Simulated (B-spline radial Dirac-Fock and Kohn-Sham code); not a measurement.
# Compton profile of Bk⁷⁸⁺

System: the Bk⁷⁸⁺ ion, 1s2 2s2 2p6 3s2 3p6 3d1.

Calculated with a B-spline atomic structure program, using the impulse approximation on Dirac-Fock densities. pz is in atomic units of momentum; subshell profiles are per electron, for a selection of subshells; open shells are spread over both j values by their weights.

| pz | J total | J 1s1/2 | J 2p1/2 | J 3d3/2 | J 3d5/2 |
| --- | --- | --- | --- | --- | --- |
| 0 | 0.4504 | 0.00681 | 0.0116 | 0.0208 | 0.0215 |
| 1.1 | 0.4488 | 0.00681 | 0.0116 | 0.0208 | 0.0215 |
| 1.6 | 0.4470 | 0.00681 | 0.0116 | 0.0208 | 0.0215 |
| 2.3 | 0.4432 | 0.00681 | 0.0116 | 0.0208 | 0.0215 |
| 3.2 | 0.4365 | 0.00680 | 0.0116 | 0.0208 | 0.0215 |
| 4.5 | 0.4228 | 0.00678 | 0.0116 | 0.0207 | 0.0214 |
| 6.4 | 0.3950 | 0.00675 | 0.0116 | 0.0207 | 0.0214 |
| 9 | 0.3452 | 0.00669 | 0.0115 | 0.0204 | 0.0210 |
| 13 | 0.2598 | 0.00655 | 0.0113 | 0.0188 | 0.0192 |
| 18 | 0.1746 | 0.00632 | 0.0107 | 0.0147 | 0.0147 |
| 26 | 0.1047 | 0.00585 | 0.00900 | 0.00729 | 0.00689 |
| 36 | 0.06363 | 0.00513 | 0.00634 | 0.00229 | 0.00201 |
| 51 | 0.03078 | 0.00400 | 0.00319 | 0.000378 | 0.000296 |
| 72 | 0.01291 | 0.00264 | 0.00113 | 4.09e-05 | 2.74e-05 |

J(0) = 0.4504. The 3p3/2 subshell gives the largest part, 29 %.

Mean momentum ⟨p⟩ by subshell (a.u.): 1s1/2 124, 2s1/2 44.3, 2p1/2 57.1, 2p3/2 44.5, 3s1/2 23.3, 3p1/2 27.4, 3p3/2 23.8, 3d3/2 28.3, 3d5/2 27.2.
